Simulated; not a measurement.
Coupled-cluster diagnostics for Zn₃O₆H₆, a hydroxylated oxide cluster.

Geometry of the singlet (r2SCAN-D4/def2-SVP):

```xyz
15

Zn   -2.321   -1.771    0.008
Zn    0.039   -0.053    0.004
Zn    2.374    1.696   -0.066
O    -0.442   -1.898    0.371
O     1.026    1.139    1.190
O    -3.685   -2.935    0.015
O    -1.883    0.078   -0.302
O     3.822    2.740   -0.240
O     1.423    0.512   -1.240
H     0.054   -2.631    0.745
H     0.732    1.577    1.993
H    -4.525   -2.511   -0.199
H    -2.380    0.737   -0.794
H     4.041    3.194    0.583
H     1.726    0.126   -2.067
```

Correlated methods freeze 33 core orbitals.

Problem. Estimate the CCSD(T) correlation energy, the shares of MP2 and (T), T1 and the reference's ⟨S²⟩ for: charge 0, singlet, own geometry in def2-TZVP; and the rough time on 2 threads of AMD EPYC 7R13 on a shared host and a share (18 GiB) of an NVIDIA H100 80GB HBM3.

Solution. 
| state | basis | correlation (eV) | MP2 share (%) | (T) share (%) | T1 | ⟨S²⟩ (pure) | wall time |
| --- | --- | --- | --- | --- | --- | --- | --- |
| charge 0, singlet, own geometry | def2-TZVP | -73.523 | 101.0 | 2.9 | 0.015 | 0.00 (0.00) | 52 s |
Customary marks for T1 are 0.02 (closed shells), 0.045 (open shells) and about 0.05 (3d metals). T1 stays under 0.02 throughout.
